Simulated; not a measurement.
One change: `SC1N[SiH2]1` becomes `CC1N[SiH2]1`.

PBE0-D4/def2-TZVP geometries, multiplicity 1. Each molecule was computed in one conformer, which needn't be the lowest.

| property | `SC1N[SiH2]1` |
| --- | --- |
| ideal-gas entropy at 298 K and 1 bar (rigid rotor, harmonic PBE0-D4/def2-TZVP) / J/(mol·K) | 307 |
| HOMO energy (PBE0/def2-TZVPP) / eV | -6.93 |
| size of the dipole moment (B3LYP/def2-TZVPP) / D | 0.73 |
| HOMO–LUMO gap (ωB97M-V/def2-TZVPP) / eV | 10.43 |
| HOMO energy (B3LYP/def2-TZVPP) / eV | -6.69 |
| size of the dipole moment (PBE/def2-TZVPP) / D | 0.70 |

(1) Give the same properties after the change, and the shifts. (Estimate.)

Answers

(1) Computed: 
```
                                                                                  property  `CC1N[SiH2]1`  shift
ideal-gas entropy at 298 K and 1 bar (rigid rotor, harmonic PBE0-D4/def2-TZVP) / J/(mol·K)            300     -7
                                                        HOMO energy (PBE0/def2-TZVPP) / eV          -6.71   0.22
                                          size of the dipole moment (B3LYP/def2-TZVPP) / D           1.17   0.44
                                                   HOMO–LUMO gap (ωB97M-V/def2-TZVPP) / eV          10.54   0.11
                                                       HOMO energy (B3LYP/def2-TZVPP) / eV          -6.49   0.20
                                            size of the dipole moment (PBE/def2-TZVPP) / D           1.07   0.37
```

With PBE0 the HOMO rises by 0.22 eV and the LUMO rises by 0.34 eV, so the gap widens by about 0.12 eV. PBE moves the HOMO by 0.21 eV and ωB97M-V by 0.20 eV. The zero-point energy changes by 74.2 kJ/mol with +6 modes. Dipoles are sizes alone; their direction can turn.

B3LYP here is the variant with VWN-RPA as its local correlation; programs differ in this.

Positive LUMOs are unbound, so they and the gaps depend on the basis.

Wall times of runs on species here (9 to 11 atoms): PBE0-D4/def2-TZVPP single point (2 runs), 4 to 4.2 s each; B97M-V/def2-TZVPP single point (2 runs), 14 to 15 s each; wB97M-V/def2-TZVPP single point (2 runs), 17 s each; PBE0-D4/def2-TZVP relaxation (2 runs), 34 to 39 s each; PBE0-D4/def2-TZVP vibrational analysis (2 runs), 2.7 to 3.3 min each. They ran on 2 threads of Arm Neoverse V1. The hosts were shared, so the times are rough. The program was a development build.
